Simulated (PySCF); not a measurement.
Compound: C2H8SSi.
Numbering: `[CH3:1][S:2][CH2:3][SiH3:4]` (hydrogens: H5, H6, H7 on C1; H8, H9 on C3; H10, H11, H12 on Si4)

Method: PBE0-D3(BJ)/def2-SVP geometry optimisation, gas phase (PySCF 2.14.0); density fitting, grid level 1; the optimiser is geomeTRIC in internal coordinates, started from a GFN2-xTB structure.

Step 0: E = -20900.1440 eV
```
atom  x, y, z in Å  |  force x, y, z in eV/Å
C1      2.2961    0.3271    0.2623   -0.794  -0.184   0.369
S2      0.7954   -0.0574    1.2125    0.064   0.019  -0.040
C3     -0.4235    0.0020   -0.1364    0.195  -0.120   0.858
Si4    -2.1697   -0.3693    0.5308    0.915   0.230  -0.556
H5      2.1974    1.3099   -0.1914    0.089   0.406  -0.222
H6      2.4478   -0.4325   -0.5004    0.187  -0.267  -0.341
H7      3.1233    0.3214    0.9643    0.409   0.014   0.255
H8     -0.1210   -0.7300   -0.8849   -0.096  -0.313  -0.399
H9     -0.3721    0.9951   -0.5820   -0.196   0.390  -0.277
H10    -2.5202    0.6392    1.5278   -0.217   0.374   0.432
H11    -2.1787   -1.7091    1.1126   -0.084  -0.543   0.271
H12    -3.0736   -0.2971   -0.6207   -0.472  -0.007  -0.350
```

Problem. Estimate the geometry and energy of step 1. (The exact step hangs on the optimiser's Hessian estimate; all steps are aligned on step 0, rigid shifts and turns removed.)

Solution. E = -20900.2172 eV, largest force 0.134 eV/Å
```
atom  x, y, z in Å  |  force x, y, z in eV/Å
C1      2.3035    0.3236    0.2733    0.072   0.030  -0.070
S2      0.8103   -0.0480    1.2094   -0.043  -0.017   0.044
C3     -0.4073    0.0071   -0.1222   -0.002   0.025  -0.131
Si4    -2.1521   -0.3647    0.5128    0.009  -0.012   0.079
H5      2.2410    1.3184   -0.1979    0.017  -0.040   0.024
H6      2.4893   -0.4375   -0.5020    0.004   0.027   0.038
H7      3.1474    0.3207    0.9803   -0.056  -0.004  -0.020
H8     -0.1512   -0.7319   -0.9045   -0.036   0.027   0.045
H9     -0.4083    1.0056   -0.5984   -0.024  -0.050   0.030
H10    -2.5490    0.6423    1.5424    0.005  -0.007  -0.011
H11    -2.1961   -1.7279    1.1221    0.003   0.010  -0.008
H12    -3.1263   -0.3083   -0.6206    0.051   0.011  -0.021
```

The energy changes by -0.0732 eV. The first-order estimate −F·Δx gives -0.1541 eV and the mean of the old and new forces, exact on a quadratic surface, -0.0724 eV. The step makes an angle of 55° with the force vector and moves no atom by more than 0.054 Å.

The cost below is that of the whole optimisation. Hardware: an Arm Neoverse V1 with one thread, shared host with 32 logical CPUs at a one-minute load of 11. Cost: 10 s, 0.54 GiB resident at most.
